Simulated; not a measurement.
Species: Ho I. Configuration: [Xe] 4f11 6s2. Calculated with a radial shooting solver on a logarithmic mesh with Libxc functionals: scalar-relativistic Kohn-Sham, HCTH/407, spin-unpolarised, spherical densities, point nucleus.

Normalised radial functions P(r) = r R(r), r in bohr:

r	4s	4d
0.001427	0.1568	0.0000
0.001965	0.1989	0.0001
0.002728	0.2496	0.0002
0.003757	0.3040	0.0004
0.005215	0.3588	0.0010
0.007182	0.3998	0.0024
0.00997	0.4085	0.0058
0.01373	0.3566	0.0134
0.01906	0.2097	0.0310
0.02625	-0.0398	0.0677
0.03644	-0.3652	0.1424
0.05018	-0.6181	0.2727
0.06965	-0.5829	0.4759
0.09592	-0.1015	0.7041
0.1332	0.6474	0.8286
0.1834	0.9542	0.6243
0.2546	0.2306	-0.0468
0.3506	-1.0429	-0.9099
0.4866	-1.6500	-1.4257
0.6702	-1.1660	-1.2522
0.9229	-0.4399	-0.7049
1.281	-0.0806	-0.2447
1.764	-0.0067	-0.0509
2.449	-0.0002	-0.0050
3.373	0.0000	-0.0002
4.682	0.0000	0.0000
6.448	0.0000	0.0000
8.951	0.0000	0.0000
12.33	0.0000	0.0000
17.11	0.0000	0.0000

4s: eigenvalue -410.49 eV, 3 radial nodes at r = 0.0251, 0.100, 0.270 bohr, <r> = 0.519 bohr, 90 % of the charge inside 0.745 bohr. 4d: eigenvalue -160.35 eV, 1 radial node at r = 0.250 bohr, <r> = 0.595 bohr, 90 % of the charge inside 0.895 bohr.

Cost: the calculation behind this took 0.15 s on one thread (processor not recorded).
